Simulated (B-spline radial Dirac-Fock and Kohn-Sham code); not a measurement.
X-ray lines that fill the 3p3/2 vacancy in Bh⁺

System: Bh⁺, configuration [Rn] 5f14 6d4 7s2 (predicted ground configuration).

The run's input, task.json:

```json
{"items": [{
  "Z": 107,
  "q": 1,
  "cfg": [[1, 0, 2], [2, 0, 2], [2, 1, 6], [3, 0, 2], [3, 1, 6], [3, 2, 10], [4, 0, 2], [4, 1, 6], [4, 2, 10], [4, 3, 14], [5, 0, 2], [5, 1, 6], [5, 2, 10], [5, 3, 14], [6, 0, 2], [6, 1, 6], [6, 2, 4], [7, 0, 2]],
  "A": 270,
  "rrms": 5.9733,
  "do": ["binding", "quiet", "decay"],
  "holes": ["K", "L1", "L2", "L3", "M1", "M2", "M3", "M4", "M5", "N1", "N2", "N3", "N4", "N5", "N6", "N7"]
}]}
```

Run with: `python xray_run.py task.json out`

The computed values come from a B-spline atomic structure program: independent-particle rates on relativistic LDA orbitals of the hole state (multipoles up to L = 3, Coulomb Auger matrix elements, transition energies from Dirac-Fock).

```
 line  multipole  energy (eV)  rate (s⁻¹)  share (%)
M3-M4         E1        735.1    3.35e+11     0.0633
M3-M5         E1       1091.9    1.08e+13       2.04
M3-N1         E1       3990.9    8.78e+13       16.6
M3-N2         E2       4220.9    3.47e+11     0.0657
M3-N3         E2       4782.9    3.08e+11     0.0583
M3-N4         E1       5138.7    3.77e+13       7.12
   Mγ         E1       5233.9    2.69e+14       50.9
M3-N6         E2       5702.9    9.42e+11      0.178
M3-N7         E2       5729.6    5.63e+12       1.06
M3-O1         E1       5896.7    2.41e+13       4.55
M3-O2         E2       5997.2    8.62e+10     0.0163
M3-O3         E2       6149.0    9.77e+10     0.0185
M3-O4         E1       6296.6    9.71e+12       1.84
M3-O5         E1       6318.9    7.17e+13       13.6
M3-P1         E1       6426.4    5.34e+12       1.01
M3-O6         E2       6490.8    1.05e+11     0.0198
M3-O7         E2       6494.8    6.40e+11      0.121
M3-P4         E1       6527.7    4.07e+11     0.0769
M3-Q1         E1       6528.5    7.96e+11      0.151
M3-P5         E1       6529.2    2.86e+12      0.541
```

The listed lines hold 100.0 % of the radiative rate. The radiative width is 0.348 eV in the length form and 0.347 eV in the velocity form; the two differ because the transition energies are not eigenvalue differences of the potential that gave the orbitals.
